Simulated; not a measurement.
Ionisation ladder of strontium, from Sr to Sr21+. Each ion is in the ground configuration listed by NIST, and IE = E(next ion) - E(this ion). Calculated with a radial shooting solver on a logarithmic mesh with Libxc functionals: scalar-relativistic Kohn-Sham, PBEsol, spin-polarised, spherical densities, finite nucleus; open shells are filled with parallel spins first (spin-orbit coupling, left out, can overturn this in heavy ions); Fermi nuclear charge, rms radius 4.224 fm.

species      configuration  E (hartree)  IE, Delta-SCF (eV)  IE, NIST (eV)       kind  error (eV)
Sr                [Kr] 5s2  -3177.54333               5.666          5.695       exp.      -0.029
Sr+               [Kr] 5s1  -3177.33510              11.125         11.030       exp.      +0.095
Sr2+                  [Kr]  -3176.92627              42.993         42.884       exp.      +0.109
Sr3+     [Ar] 3d10 4s2 4p5  -3175.34631              56.379         56.280  semi-emp.      +0.099
Sr4+     [Ar] 3d10 4s2 4p4  -3173.27441              70.153             71  semi-emp.      -0.547
Sr5+     [Ar] 3d10 4s2 4p3  -3170.69634              89.164             88     theory      +1.164
Sr6+     [Ar] 3d10 4s2 4p2  -3167.41962              104.82            104     theory        +0.8
Sr7+     [Ar] 3d10 4s2 4p1  -3163.56758              120.64          121.2  semi-emp.        -0.6
Sr8+         [Ar] 3d10 4s2  -3159.13427              158.97          158.3  semi-emp.        +0.6
Sr9+         [Ar] 3d10 4s1  -3153.29241              178.74          177.3       exp.        +1.4
Sr10+            [Ar] 3d10  -3146.72380              323.92          324.1       exp.        -0.1
Sr11+             [Ar] 3d9  -3134.81986              365.99            362     theory        +4.0
Sr12+             [Ar] 3d8  -3121.36988              409.60            408     theory        +1.6
Sr13+             [Ar] 3d7  -3106.31744              454.64            454     theory        +0.6
Sr14+             [Ar] 3d6  -3089.60982              500.99            499     theory        +2.0
Sr15+             [Ar] 3d5  -3071.19878              563.05            562     theory        +1.1
Sr16+             [Ar] 3d4  -3050.50693              613.94            612     theory        +1.9
Sr17+             [Ar] 3d3  -3027.94506              666.20            665     theory        +1.2
Sr18+             [Ar] 3d2  -3003.46283              719.73            722     theory        -2.3
Sr19+             [Ar] 3d1  -2977.01321              774.42            774     theory        +0.4
Sr20+                 [Ar]  -2948.55364              937.70            932  semi-emp.        +5.7
Sr21+         [Ne] 3s2 3p5  -2914.09370              988.22            982  semi-emp.        +6.1

Reference values: NIST Atomic Spectra Database (exp. = measured, semi-emp. = semi-empirical, theory = theoretical value adopted there). Errors are taken from the NIST values before rounding. The ionisation energy per charge of the ion left behind rises most, in proportion, at Sr2+ ([Kr]), from 5.562 to 14.331 eV. Against the entries that are not theoretical the mean signed error is +0.2 % and the largest +0.9 %. Open shells are spherical and high-spin; term and fine-structure splittings are not resolved.

Run times: 23 timed runs behind this took 0.1 to 3.7 s of wall time each (median 0.14 s), on one thread (processor not recorded).
